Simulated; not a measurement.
Species: Pt43+. Configuration: [Ar] 3d10 4s1 4p5 4f1 (not the ground configuration).

All-electron calculation, Dirac Kohn-Sham, LDA (Slater exchange, Perdew-Wang correlation), spin-unpolarised, spherical densities, finite nucleus; open shells fill j = l - 1/2 first; Fermi nuclear charge, rms radius 5.427 fm. Program: a radial shooting solver on a logarithmic mesh with Libxc functionals.

Energy parts (hartree):
total: -17191.2324
kinetic: 19815.8498
electron-nucleus: -40345.2432
Hartree: 3602.2426
exchange-correlation: -264.0816

Orbitals (lengths in bohr, moments of r in powers of bohr):
1s1/2: occ. 2; eigenvalue (hartree) -2950.886; <r^4> 4.533e-07
2s1/2: occ. 2; eigenvalue (hartree) -580.8462; <r^4> 0.00006596
2p1/2: occ. 2; eigenvalue (hartree) -560.3819; <r^4> 0.00003923
2p3/2: occ. 4; eigenvalue (hartree) -496.7874; <r^4> 0.00005987
3s1/2: occ. 2; eigenvalue (hartree) -191.5723; <r^4> 0.002270
3p1/2: occ. 2; eigenvalue (hartree) -182.5326; <r^4> 0.001964
3p3/2: occ. 4; eigenvalue (hartree) -168.0928; <r^4> 0.002642
3d3/2: occ. 4; eigenvalue (hartree) -153.2680; <r^4> 0.001712
3d5/2: occ. 6; eigenvalue (hartree) -150.1152; <r^4> 0.001871
4s1/2: occ. 1; eigenvalue (hartree) -89.53859; <r^4> 0.03356
4p1/2: occ. 2; eigenvalue (hartree) -85.62496; <r^4> 0.03313
4p3/2: occ. 3; eigenvalue (hartree) -80.95377; <r^4> 0.04115
4d3/2: occ. 0; eigenvalue (hartree) -74.72478; <r^4> 0.03815
4d5/2: occ. 0; eigenvalue (hartree) -73.71541; <r^4> 0.04043
4f5/2: occ. 1; eigenvalue (hartree) -66.51639; <r^4> 0.02926
4f7/2: occ. 0; eigenvalue (hartree) -66.22211; <r^4> 0.02996
5s1/2: occ. 0; eigenvalue (hartree) -51.69513; <r^4> 0.2656

The highest occupied level is 4f5/2 at -1810.0 eV. The configuration is held as typed, so some empty levels lie below it. The density falls to 0.001 e/bohr^3 at r = 0.98 bohr. Summed over all electrons, <r^2> = 1.796 bohr^2, which gives a Langevin (diamagnetic) susceptibility term of -1.42 x 10^-6 cm^3/mol. The electron density at the nucleus is 1.961e+06 e/bohr^3.

The calculation behind this took 0.1 s on one thread (processor not recorded).
